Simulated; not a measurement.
Consider the isomerisation: `C[CH]1[O][Al]1[Br]` → `O=[C]([AlH2])CBr`.

Computed with an electronic-structure code on PBE0-D4/def2-TZVP structures; ΔE is electronic, products minus reactants. CCSD(T)/CBS adds triple-zeta CCSD(T) − MP2 to the extrapolated MP2 energy (def2 sets, frozen cores). Functionals use def2-TZVPP. For Br outer-core shells are correlated without core-valence functions, which leaves a few kJ/mol of doubt a bond. Scalar relativity is left out up to krypton. One conformer a species, not always the lowest. Close contacts that the SMILES don't draw, and that count in the energies: Br···Al 2.71 Å in `O=[C]([AlH2])CBr`.

```json
{"level": "revPBE-D4", "ΔE (kJ/mol)": "180.6"}
{"level": "B97M-V", "ΔE (kJ/mol)": "188.9"}
{"level": "r2SCAN", "ΔE (kJ/mol)": "208.4"}
{"level": "HF/def2-TZVPP", "ΔE (kJ/mol)": "183.1"}
```

Question: What does CCSD(T)/CBS give? (Estimate.)

Answer: the program gave: +201.3 kJ/mol. The listed levels differ from it by -20.7, -12.4, 7.1, -18.2 kJ/mol.

Largest T1 diagnostic among the species: 0.013.

From r2SCAN to r2SCAN0 (25 % exact exchange), in def2-TZVPP and without D4, ΔE moves by +4.7 kJ/mol. The D4 term adds −6.4 kJ/mol with B3LYP and −3.2 kJ/mol with PBE0; it sums over pairs of atoms, weighted by their polarisabilities, and B3LYP, whose exchange is more repulsive, gets the larger term. At CCSD(T), def2-SVP lies −17.3 kJ/mol from the extrapolated value and def2-TZVPP −3.3 kJ/mol.

CCSD(T)/CBS has its own doubt, a few kJ/mol and more with outer-core shells, so smaller differences from it don't rank the levels.

B3LYP here is the variant with VWN-RPA as its local correlation; programs differ in this.

Wall-clock times of runs on species here (9 atoms): revPBE-D4/def2-TZVPP single point (2 runs), 2 to 2.4 s each; PBE-D4/def2-TZVPP single point (2 runs), 2.7 to 2.8 s each; CCSD(T)/def2-SVP single point (2 runs), 7 to 8 s each; B97M-V/def2-TZVPP single point (2 runs), 11 to 12 s each; PBE0-D4/def2-TZVP vibrational analysis (2 runs), 2.4 to 2.6 min each; CCSD(T)/def2-TZVPP single point (2 runs), 2.8 to 3.4 min each. They ran on 4 threads of Arm Neoverse V1 or Arm Neoverse V2. The hosts were shared, and the program was a development build.
